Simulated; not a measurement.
## Ligand exchange: C3H4AlF + C2H2F2Si → C3H5Al + C2HF3Si

Species: C3H4AlF `C#[C][Al]([CH3])[F]`, singlet; C2H2F2Si `C#C[SiH](F)F`, singlet; C3H5Al `C#[C][AlH][CH3]`, singlet; C2HF3Si `C#C[Si](F)(F)F`, singlet. The partners trade F for H: Al–F and Si–H bonds give way to Al–H and Si–F.

Shapes, held fixed at every level: PBE0-D4/def2-TZVP. Programs: an electronic-structure code. Electronic energies: no zero-point or thermal term.

(1) Estimate ΔE of this reaction.

Results:

(1) The highest level, CCSD(T)/CBS estimate, gives ΔE = +39.6 kJ/mol; the levels span +31.8 to +53.8. The column of differences is taken from that level and isn't an error. No measured value is set beside it here. The CBS estimate extrapolates MP2 from def2-TZVPP and def2-QZVPP and adds CCSD(T) − MP2 in the triple-zeta set, cores frozen.

| level | kind | ΔE (kJ/mol) | less CCSD(T)/CBS estimate |
| --- | --- | --- | --- |
| HF/def2-SVP | Hartree–Fock | +50.3 | +10.7 |
| HF/def2-TZVPP | Hartree–Fock | +31.8 | -7.8 |
| r2SCAN-D4/def2-TZVPP | meta-GGA | +37.2 | -2.4 |
| PBE0-D4/def2-TZVPP | global hybrid | +37.5 | -2.1 |
| wB97M-V/def2-TZVPP | range-separated hybrid | +37.5 | -2.1 |
| wB97X-V/def2-TZVPP | range-separated hybrid | +38.5 | -1.1 |
| CCSD/def2-SVP | coupled cluster or CI | +53.8 | +14.2 |
| CCSD(T)/CBS estimate | coupled cluster or CI | +39.6 | 0.0 |

Timing: 26 of the runs behind this (inputs of 7 to 9 atoms) took 1.9 s to 1.7 min of wall time each (median 5.1 s), on 2 to 4 threads of AMD EPYC 7R13 or Arm Neoverse V1 (where recorded), plus one NVIDIA H100 GPU for one of the runs. Some hosts and some GPUs were shared with other jobs. The program was a development build.
